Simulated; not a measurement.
The numbers below are computed, except where a source is named.
All-electron atom: Sb+ in [Kr] 4d10 5p4 (not the ground configuration). Level of theory: scalar-relativistic Kohn-Sham, SCAN, spin-polarised, spherical densities, finite nucleus; open shells are filled with parallel spins first (spin-orbit coupling, left out, can overturn this in heavy ions); meta-GGA in the generalised Kohn-Sham scheme; Fermi nuclear charge, rms radius 4.6802 fm (a radial shooting solver on a logarithmic mesh with Libxc functionals).

Radial electron density D(r) = 4 pi r^2 rho(r):

r (bohr)  D(r) (e/bohr)  spin D(r)
0.004809          21.10   0.000165
0.006414          30.57   0.000305
0.008555          41.97   0.000606
0.01141           53.71    0.00128
0.01522           62.82    0.00280
0.0203            65.98    0.00611
0.02707           62.48     0.0126
0.03611           57.49     0.0232
0.04816           60.44     0.0355
0.06423           74.12     0.0401
0.08567           84.72     0.0237
0.1152            75.58   -0.00603
0.1536            60.18    0.00152
0.2049            63.80     0.0600
0.2733            69.53     0.0674
0.3645            47.34   0.000456
0.4862            23.58     0.0692
0.6484            23.65      0.185
0.8648            23.63     0.0235
1.153             13.07    0.00126
1.538             5.129      0.556
2.052             2.710       1.03
2.737             1.733      0.844
3.65             0.6938      0.322
4.868            0.1299     0.0507
6.493          0.009515    0.00250
8.661         0.0002248  0.0000177

D(r) has 4 maxima, at r = 0.0200, 0.0878, 0.256, 0.755 bohr, and minima at 0.0388, 0.168, 0.548 bohr, inside which lie 1.98, 11.15, 28.95 electrons.

The run behind this took 0.2 s (wall time) on one thread (processor not recorded).
